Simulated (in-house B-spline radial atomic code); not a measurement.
Whole-atom quantities along the 46-electron series, configuration [Kr] 4d10. Breit and QED terms are first order and not part of the total energy; the density at the nucleus is averaged over the nuclear charge. Computed with a radial B-spline atomic code at the basis-set limit: Dirac-Hartree-Fock, average of the configuration, finite nuclei.

For ions that NIST doesn't list, the configuration is carried over from the isoelectronic series.

| ion | Z | E/Z² (Eh) | Σ<r²> (bohr²) | n(0)/Z³ (bohr⁻³) | Lamb diamagnetic shielding (ppm) | repulsion over attraction | Breit energy (eV) | vacuum polarisation (eV) | Dirac less non-relativistic energy (Eh) |
| --- | --- | --- | --- | --- | --- | --- | --- | --- | --- |
| Bk51+ | 97 | -3.2297 | 2.1437 | 8.9622 | 13759.5 | 0.080503 | 1185 | -298.11 | -3075.66 |
| Cf52+ | 98 | -3.2456 | 2.0809 | 9.4204 | 14009.7 | 0.079427 | 1230 | -317.55 | -3233.12 |
| Es53+ | 99 | ? | ? | ? | ? | ? | ? | ? | ? |
| Fm54+ | 100 | -3.2777 | 1.9628 | 10.443 | 14526.9 | 0.0773 | 1324.3 | -360.51 | -3569.72 |
| Md55+ | 101 | -3.294 | 1.9072 | 11.023 | 14794.7 | 0.076248 | 1373.72 | -384.29 | -3749.59 |
| No56+ | 102 | ? | ? | ? | ? | ? | ? | ? | ? |
| Lr57+ | 103 | -3.3273 | 1.8024 | 12.243 | 15348.8 | 0.07417 | 1477.28 | -436.65 | -4133.47 |
| Rf58+ | 104 | -3.3442 | 1.7529 | 12.948 | 15636.8 | 0.073139 | 1531.6 | -465.75 | -4338.7 |
| Db59+ | 105 | -3.3614 | 1.7053 | 13.702 | 15932.2 | 0.072115 | 1587.68 | -496.91 | -4553.19 |
| Sg60+ | 106 | -3.3789 | 1.6594 | 14.51 | 16235.6 | 0.071095 | 1645.59 | -530.31 | -4777.36 |
| Bh61+ | 107 | ? | ? | ? | ? | ? | ? | ? | ? |
| Hs62+ | 108 | -3.4147 | 1.5724 | 16.337 | 16868.5 | 0.069069 | 1767.26 | -604.73 | -5256.9 |
| Mt63+ | 109 | -3.4329 | 1.5312 | 17.222 | 17197 | 0.06807 | 1831 | -645.36 | -5511.95 |
| Ds64+ | 110 | -3.4515 | 1.4915 | 18.217 | 17535.9 | 0.067072 | 1896.96 | -689.21 | -5778.96 |
| Rg65+ | 111 | -3.4705 | 1.4531 | 19.375 | 17886.7 | 0.066073 | 1965.27 | -736.87 | -6058.99 |

Fill in the row of Es53+.

E/Z² (Eh): -3.2615; Σ<r²> (bohr²): 2.0207; n(0)/Z³ (bohr⁻³): 9.9316; Lamb diamagnetic shielding (ppm): 14265.6; repulsion over attraction: 0.078358; Breit energy (eV): 1276.43; vacuum polarisation (eV): -338.38; Dirac less non-relativistic energy (Eh): -3397.84.

Fill in the row of No56+.

E/Z² (Eh): -3.3106; Σ<r²> (bohr²): 1.8538; n(0)/Z³ (bohr⁻³): 11.643; Lamb diamagnetic shielding (ppm): 15068.8; repulsion over attraction: 0.075204; Breit energy (eV): 1424.71; vacuum polarisation (eV): -409.72; Dirac less non-relativistic energy (Eh): -3937.55.

Fill in the row of Bh61+.

E/Z² (Eh): -3.3966; Σ<r²> (bohr²): 1.6151; n(0)/Z³ (bohr⁻³): 15.376; Lamb diamagnetic shielding (ppm): 16547.4; repulsion over attraction: 0.070081; Breit energy (eV): 1705.41; vacuum polarisation (eV): -566.13; Dirac less non-relativistic energy (Eh): -5011.68.

With what power of Z does the column «Dirac less non-relativistic energy (Eh)» change over this range?

A fit of the logarithm of its size against log Z from Z = 97 to 111 has slope 5.03. An unscreened hydrogenic electron would give 4 at low Z; screening makes the apparent power larger near the neutral end, and relativity raises it again at high Z.

Cost: 30 timed runs behind this took 0.04 to 1.1 s of wall time each (median 0.24 s), on one thread (processor not recorded).
